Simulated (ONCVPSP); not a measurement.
# Before and after: ONCV potential for curium

Cm (Z = 96), optimised norm-conserving Vanderbilt (ONCV), made with ONCVPSP 4.0.1 (PBE, scalar-relativistic). Core [Xe] 4f14 5d10, reference 5f7 6s2 6p6 6d1 7s1.5 (charge +0.5). Waves: 6s+7s: rc 2.15 bohr, ncon 4, nbas 7, qcut 5.4 1/bohr, 2 projectors; 6p: rc 2.10 bohr, ncon 4, nbas 8, qcut 8 1/bohr, 2 projectors, debl 1.8 Ha; 6d: rc 4.00 bohr, ncon 4, nbas 9, qcut 4 1/bohr, 1 projector; 5f: rc 1.10 bohr, ncon 3, nbas 6, qcut 11.8 1/bohr, 1 projector. Local part: polynomial inside 1.00 bohr (lpopt 5, dvloc0 -1 Ha). Core correction: Teter function fitted to the true core (icmod 2), fcfact 0.7.

All-electron outer shells of the reference configuration (PBE, scalar-relativistic, ld1.x):

| shell | level (eV) | outermost node (bohr) | outermost maximum (bohr) |
| --- | --- | --- | --- |
| 5d | -124.10 | 0.40 | 0.73 |
| 6s | -59.12 | 0.72 | 1.23 |
| 6p | -29.02 | 0.82 | 1.49 |
| 5f | -9.86 | 0.40 | 0.91 |
| 7s | -7.12 | 1.60 | 3.19 |
| 6d | -4.79 | 0.98 | 2.22 |

Change: all radii but the core radius scaled by about 1.07 (s 2.30, p 2.24, d 4.28, f 1.18 bohr); local potential polynomial inside 1.08 bohr (lpopt 5, dvloc0 -1 Ha).

Cutoffs: the cutoffs (Ha) at which the residual kinetic energy of the hardest occupied pseudo-wave falls to 1 and 0.1 mHa per electron; they do not see the model core or the augmentation charge, which bear on the density cutoff. Errors are all-electron minus pseudo energies relative to the spin-unpolarised reference configuration.

Problem. Predict the effect on cutoff, ghosts and configuration errors.

Solution. The potential gets softer (63 Ha and 88 Ha → 60 Ha and 68 Ha); both files keep a bound ghost (d, p, s); of the 4 tests that both files solve, the error grows in 1 and shrinks in 0 by more than 15 % and 0.3 meV (median size 9.2 → 11.2 meV). A larger radius leaves more room for a smooth pseudo-wave, so fewer plane waves are needed.

| quantity | base | changed |
| --- | --- | --- |
| cutoff, loose | 63 Ha | 60 Ha |
| cutoff, tight | 88 Ha | 68 Ha |
| loose cutoff by channel | s 11 Ha, p 18 Ha, d 4.8 Ha, f 63 Ha | s 10 Ha, p 17 Ha, d 4.7 Ha, f 60 Ha |
| bound ghosts | s, p, d | s, p, d |
| GHOST(+) flags under 300 eV | none | none |
| error for 5f7 6s2 6p6 6d1 7s2, meV [ΔE -2.90 eV] | +1.5 | +1.4 |
| error for 5f7 6s2 6p6 6d1 7s1, meV [ΔE 4.24 eV] | -2.9 | -3.2 |
| error for 5f7 6s2 6p6 6d1 7s0, meV [ΔE 17.07 eV] | -16 | -19 |
| error for 5f7 6s2 6p5 6d1 7s2, meV [ΔE 27.69 eV] | -71 | -78 |
| rms error of d²Exc/dni dnj with the model core, mHa | 0.93 | 1.11 |

 A true bound ghost makes a file unfit for plane-wave use even where its test errors are small: the radial tests pick states by their node count and pass the ghost by.

Time and hardware: of two timed runs behind this, the shorter needed 4.2 s of wall time and the longer 4.4 s, on one thread (processor not recorded).
